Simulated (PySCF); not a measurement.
**Finite-field polarisability of Ge²⁺ (germanium, charge +2)**

[Ar] 3d10 4s2, closed-shell 1S. Computed with PySCF 2.14 in def2-QZVPPD (12s7p5d4f1g, 95 functions), with the non-relativistic Hamiltonian (point nucleus). Frozen: [Ar] 3d10. Energy changes in a uniform field (μhartree):

| axis | F (au) | HF | MP2 | CCSD | CCSD(T) |
| --- | --- | --- | --- | --- | --- |
| x | 0.004 | -101.750 | -99.051 | -97.032 | -97.032 |
| x | 0.008 | -407.021 | -396.227 | -388.162 | -388.162 |

(1) Derive α along x at CCSD(T) from the two fields.

(2) And the mean polarisability at each level?

Answers

(1) With ΔE = −αF²/2 − γF⁴/24, α = −(16 ΔE(F) − ΔE(2F))/(6F²) = 12.13 bohr³.

(2) HF 12.72, MP2 12.38, CCSD 12.13, CCSD(T) 12.13 bohr³.
